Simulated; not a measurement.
Input (PBE0/STO-3G):

Input:
```yaml
crystal:
  periodic: [false, false, false]
  atoms:
    - {symbol: C, position_ang: [-2.42956915, 0.23161949, -0.22362836]}
    - {symbol: C, position_ang: [-1.02485410, 0.41971847, 0.35357583]}
    - {symbol: C, position_ang: [-0.01323258, -0.33430258, -0.50003007]}
    - {symbol: S, position_ang: [1.66925762, -0.19644793, 0.26799349]}
    - {symbol: H, position_ang: [-2.72075701, -0.81937018, -0.22368972]}
    - {symbol: H, position_ang: [-3.15000360, 0.77896397, 0.38257465]}
    - {symbol: H, position_ang: [-2.49480775, 0.60946303, -1.24472208]}
    - {symbol: H, position_ang: [-0.77171117, 1.48264684, 0.37504922]}
    - {symbol: H, position_ang: [-0.99174765, 0.05270141, 1.38202476]}
    - {symbol: H, position_ang: [0.06069889, 0.03953640, -1.51904958]}
    - {symbol: H, position_ang: [-0.19531939, -1.40974798, -0.51169328]}
    - {symbol: H, position_ang: [1.90783705, 1.11569498, 0.04633173]}
    - {symbol: H, position_ang: [2.45362390, -0.60893391, -0.75422594]}
basis:
  gaussian:
    orbitals: STO-3G
hamiltonian:
  xc: {name: PBE0}
total_charge: 1
```

Output:

```
WARN dft: RAYON_NUM_THREADS=4 ignored (pool sized by the plan → 4); use --threads N
Functional definition: PBE0
integrals: 0.01 GiB planned
435 factors; integrals over basis functions are off by at most 4.3e-5 eV
mean field: 0.12 GiB planned
mean field evaluation 1: about -13920.6604 eV, gradient 1.9e1 eV
mean field evaluation 2: about -13921.3078 eV, gradient 1.5e1 eV
mean field evaluation 4: about -13922.0454 eV, gradient 4.8e-1 eV
mean field evaluation 8: about -13922.0138 eV, gradient 1.1e-2 eV
mean field -13922.01384483 eV, -511.6245721174 hartree, gradient 3.2e-5 eV, S^2 0.000000; 0 other end points of the search recorded, 0 dependent functions left out
reference -13922.01386462 eV, -511.6245728450 hartree; 21, 21 occupied and 12, 12 virtual orbitals, 435 factors
Total energy: -13922.01386462 eV, -511.6245728450 hartree
```
